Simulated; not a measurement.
The numbers below are computed, except where a source is named.
Neutral darmstadtium inside a hard spherical wall (all orbitals vanish at R), configuration held at [Rn] 5f14 6d9 7s1 and not refilled when levels cross. Level of theory: scalar-relativistic Kohn-Sham, LDA (Slater exchange, Perdew-Wang correlation), spin-polarised, spherical densities, finite nucleus; open shells are filled with parallel spins first (spin-orbit coupling, left out, can overturn this in heavy ions); Fermi nuclear charge, rms radius 6.05 fm (estimated from 0.836 A^(1/3) + 0.57 fm) (a radial shooting solver on a logarithmic mesh with Libxc functionals). Eigenvalues in eV for spin up, with the zero of energy where the potential of the charges vanishes at infinity; a dash marks a level that is unbound or too diffuse for the functional's potential to be trusted. A positive occupied level is held by the wall or, in an anion where self-interaction has pushed it up, behind a barrier. The pressure on the wall is -dE/dV.

| R (bohr) | E (hartree) | kinetic (hartree) | e(5f) | e(6p) | e(7s) | e(6d) | e(7p, empty) | e(7d, empty) | pressure (GPa) |
|---|---|---|---|---|---|---|---|---|---|
| free | -44653.2519 | 58150.424 | -55.893 | -53.215 | -8.614 | -6.297 | -1.140 | - | 0 |
| 20 | -44653.2519 | 58150.424 | -55.893 | -53.215 | -8.614 | -6.297 | -1.140 | 0.963 | < 0.0001 |
| 10 | -44653.2518 | 58150.425 | -55.886 | -53.208 | -8.609 | -6.292 | -1.032 | 3.063 | 0.00214 |
| 7 | -44653.2472 | 58150.468 | -55.654 | -52.984 | -8.429 | -6.094 | -0.227 | 6.770 | 0.325 |
| 5 | -44653.1621 | 58151.034 | -53.667 | -51.112 | -6.707 | -4.429 | 3.747 | 16.888 | 12.7 |
| 4 | -44652.8249 | 58152.820 | -49.303 | -47.149 | -2.234 | -0.686 | 11.978 | 32.728 | 101 |
| 3.5 | -44652.2746 | 58155.405 | -44.572 | -42.993 | 3.519 | 3.611 | 21.747 | 49.025 | 318 |
| 2.5 | -44646.8953 | 58178.459 | -20.616 | -22.292 | 44.381 | 29.210 | 83.902 | 135.84 | 5010 |
| 2 | -44633.1524 | 58234.552 | 12.751 | 10.087 | 122.98 | 73.140 | 189.50 | 265.88 | 29600 |

Time and hardware: 9 timed runs behind this took 0.42 to 0.51 s of wall time each (median 0.44 s), on one thread of Arm Neoverse N1. The hosts were shared, so the times are rough.
